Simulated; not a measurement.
All-electron atom: Es2+ in [Rn] 5f10.5 6d0.5 (fractional occupations, a model configuration). All-electron calculation, Dirac Kohn-Sham, LDA (Slater exchange, Perdew-Wang correlation), spin-unpolarised, spherical densities, finite nucleus; open shells are shared between the two j in proportion to 2j + 1; Fermi nuclear charge, rms radius 5.85 fm (estimated from 0.836 A^(1/3) + 0.57 fm). Program: a radial shooting solver on a logarithmic mesh with Libxc functionals.

Normalised radial functions P(r) = r R(r) (large component), r in bohr:

r           6p3/2    6d3/2    6d5/2
0.002041   0.0057   0.0001   0.0000
0.003273   0.0128   0.0004   0.0002
0.005205   0.0276   0.0011   0.0006
0.008279   0.0557   0.0033   0.0020
0.01317    0.1016   0.0096   0.0067
0.02094    0.1543   0.0261   0.0201
0.0333     0.1612   0.0624   0.0520
0.05297    0.0332   0.1176   0.1050
0.08492   -0.1945   0.1362   0.1328
0.1351    -0.1371   0.0068   0.0239
0.2148     0.2735  -0.1861  -0.1695
0.3416     0.0780  -0.0439  -0.0666
0.5433    -0.4711   0.2876   0.2636
0.8641     0.1688   0.0534   0.0926
1.374      0.8951  -0.5059  -0.4466
2.203      0.5998  -0.6852  -0.6740
3.504      0.1378  -0.4230  -0.4519
5.573      0.0081  -0.1116  -0.1314
8.863      0.0001  -0.0082  -0.0110

6p3/2: eigenvalue -37.591 eV, 4 radial nodes at r = 0.0568, 0.159, 0.360, 0.801 bohr, <r> = 1.68 bohr, 90 % of the charge inside 2.44 bohr. 6d3/2: eigenvalue -14.649 eV, 3 radial nodes at r = 0.137, 0.361, 0.903 bohr, <r> = 2.51 bohr, 90 % of the charge inside 3.80 bohr. 6d5/2: eigenvalue -13.794 eV, 3 radial nodes at r = 0.143, 0.374, 0.939 bohr, <r> = 2.64 bohr, 90 % of the charge inside 4.00 bohr.

Cost: the calculation behind this took 0.29 s (wall time) on one thread of Arm Neoverse N1. The host was shared with other jobs, which can slow a run.
